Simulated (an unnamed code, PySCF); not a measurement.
Noncovalent pair: HF (SMILES F) (first 2 atoms) with C3H6O (SMILES CC(C)=O); geometry from B3LYP-D3(BJ)/def2-TZVP, rigid monomers moved along the line of their centres of mass till H2···O6 is 2.91 Å.
(charge 0, multiplicity 1):
```xyz
12

F      0.5477    -0.2664     0.3699
H     -0.0277    -0.2993     1.1296
C      1.0704     0.0632     4.8378
C     -0.4138    -0.1797     4.8651
C     -1.0780    -0.2509     6.2124
O     -1.0680    -0.3125     3.8452
H      1.2617     1.0929     5.1541
H      1.5769    -0.5863     5.5544
H      1.4724    -0.0833     3.8384
H     -2.1593    -0.2682     6.1027
H     -0.7504    -1.1607     6.7234
H     -0.7717     0.5903     6.8375
```

Counterpoise-corrected where a basis set is named; no monomer relaxation.

Correlated levels freeze the cores.

The values were computed with the unnamed code; PySCF for the dispersion terms. Values without a source in brackets are computed.

PBE/def2-TZVPPD gives -15.8 kJ/mol for the interaction energy.

Problem. Predict the shift from PBE, with its sign, for: PBE-D3(BJ)/def2-TZVPPD, r2SCAN/def2-TZVPPD, PBE0/def2-TZVPPD, wB97M-V/def2-TZVPPD, MP2/aug-cc-pVDZ, CCSD(T)/aug-cc-pVDZ.

Solution. PBE-D3(BJ)/def2-TZVPPD -1.2; r2SCAN/def2-TZVPPD -0.2; PBE0/def2-TZVPPD 0.0; wB97M-V/def2-TZVPPD -0.5; MP2/aug-cc-pVDZ 0.3; CCSD(T)/aug-cc-pVDZ 0.2 kJ/mol. 3 of 6 lie above PBE; the widest gap is to PBE-D3(BJ)/def2-TZVPPD.
